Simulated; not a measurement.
The numbers below are computed, except where a source is named.
Isoelectronic series with 41 electrons, all held in the configuration [Kr] 4d4 5s1, which need not be the ground one along the series. Level of theory: scalar-relativistic Kohn-Sham, r2SCAN, spin-unpolarised, spherical densities, finite nucleus; meta-GGA in the generalised Kohn-Sham scheme; Fermi nuclear charge, rms radius of each element as measured or else 0.836 A^(1/3) + 0.57 fm (a radial shooting solver on a logarithmic mesh with Libxc functionals). Total energies (hartree) and mean radii <r> (bohr):

ion    E (hartree)      4d      5s      4p
Nb     -3820.11197   2.210   3.757   1.306
In8+   -5861.34348  0.9736   1.716  0.8674
La16+   -8395.3218  0.6843   1.190  0.6515
Tb24+  -11445.1428  0.5336  0.9190  0.5225
Ta32+  -15042.5428  0.4387  0.7478  0.4359
Tl40+  -19229.6840  0.3727  0.6282  0.3732
Ac48+  -24062.1436  0.3240  0.5388  0.3255
Bk56+  -29615.6194  0.2863  0.4688  0.2879
Db64+  -35994.9453  0.2563  0.4117  0.2573

4d drops below 5s between Nb and In8+.

Cost: 9 timed runs behind this needed 0.09 to 2.8 s of wall time each (median 0.09 s), on one thread of Arm Neoverse V2. The hosts were shared with other jobs.
